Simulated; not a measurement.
C3H5O (SMILES [CH2]C(C)=O), doublet (typed; the unrestricted solution is spin-contaminated), geometry from GFN2-xTB.

Here is a job for the program.
Input:
```yaml
crystal:
  periodic: [false, false, false]
  atoms:
    - {symbol: C, position_ang: [1.23934433, 0.17190487, 0.63842054]}
    - {symbol: C, position_ang: [0.06380250, -0.08707201, -0.11758676]}
    - {symbol: C, position_ang: [-1.21885315, 0.50306017, 0.42635831]}
    - {symbol: O, position_ang: [0.08621174, -0.75116388, -1.15254531]}
    - {symbol: H, position_ang: [1.20948174, 0.75363218, 1.54197258]}
    - {symbol: H, position_ang: [2.18364825, -0.22055962, 0.30383454]}
    - {symbol: H, position_ang: [-1.40875201, 0.11743875, 1.42591643]}
    - {symbol: H, position_ang: [-2.04962241, 0.24579541, -0.22437056]}
    - {symbol: H, position_ang: [-1.13021151, 1.58564619, 0.48985697]}
basis:
  gaussian:
    orbitals: def2-SVP
magnetization: {spin_polarized: true, initial_magnetization: 1}
correlation: {method: ccsd_t}
scf: {lower_state_search: off}
```

### Question
What SCF-reference <S^2> does CCSD(T)/def2-SVP give?

### Answer
0.907

### Question
Give the MP2 correlation energy at the level CCSD(T)/def2-SVP.

### Answer
-0.5481 Eh

### Question
Estimate the number of basis functions that CCSD(T)/def2-SVP returns for this input.

### Answer
81

### Question
What T1 diagnostic does CCSD(T)/def2-SVP give?

### Answer
0.026
